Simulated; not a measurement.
All-electron atom: Lv in [Rn] 5f14 6d8 7s2 7p6 (a chosen configuration; the ground configuration is not known). All-electron calculation, Dirac Kohn-Sham, exchange-only LDA, spin-unpolarised, spherical densities, point nucleus; open shells fill j = l - 1/2 first. Program: a radial shooting solver on a logarithmic mesh with Libxc functionals.

Unscreened Slater integrals over Kohn-Sham orbitals (cm^-1). Large and small components are both included.

F0(7p3/2,7p3/2): 64021
F2(7p3/2,7p3/2): 34315
F0(7p3/2,7p1/2): 73147
G2(7p3/2,7p1/2): 30624
F0(7p3/2,7s1/2): 76084
G1(7p3/2,7s1/2): 29434
F0(7p3/2,6d5/2): 79457
F2(7p3/2,6d5/2): 25611
G1(7p3/2,6d5/2): 9167.2
G3(7p3/2,6d5/2): 7849.6
F0(7p1/2,7p1/2): 89804
F0(7p1/2,7s1/2): 96308
G1(7p1/2,7s1/2): 64728
F0(7p1/2,6d5/2): 104760
G3(7p1/2,6d5/2): 24299
F0(7s1/2,7s1/2): 104870
F0(7s1/2,6d5/2): 117120
G2(7s1/2,6d5/2): 41439
F0(6d5/2,6d5/2): 140080
F2(6d5/2,6d5/2): 75570
F4(6d5/2,6d5/2): 51363

The run behind this took 0.26 s of wall time on one thread (processor not recorded).
